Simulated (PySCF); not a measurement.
PySCF was given this input:
```python
from pyscf import gto, scf, dft

mol = gto.Mole()
mol.atom = '''
    C    -0.059275    1.156018    0.011080
    S    -0.042901   -0.665262   -0.006996
    H     1.281893   -0.797104    0.002348
    H    -1.103113    1.452306    0.005641
    H     0.424446    1.517500    0.913197
    H     0.438843    1.535384   -0.875729
'''
mol.basis = '6-31g'
mol.charge = 0
mol.spin = 0
mol.verbose = 4
mol.build()

mf = dft.RKS(mol)
mf.xc = 'blyp'
mf.kernel()
```

Task: What does this run give for the nuclear repulsion energy, Mulliken (on the basis functions themselves) charges in atom order, number of basis functions, HOMO energy?

Result: 
```json
{
  "nuclear_repulsion_energy": "56.4091 Eh",
  "Mulliken (on the basis functions themselves) charges in atom order": "C1 -0.60, S2 0.04, H3 0.04, H4 0.18, H5 0.17, H6 0.17",
  "number_of_basis_functions": "30",
  "HOMO energy": "-5.25 eV"
}
```
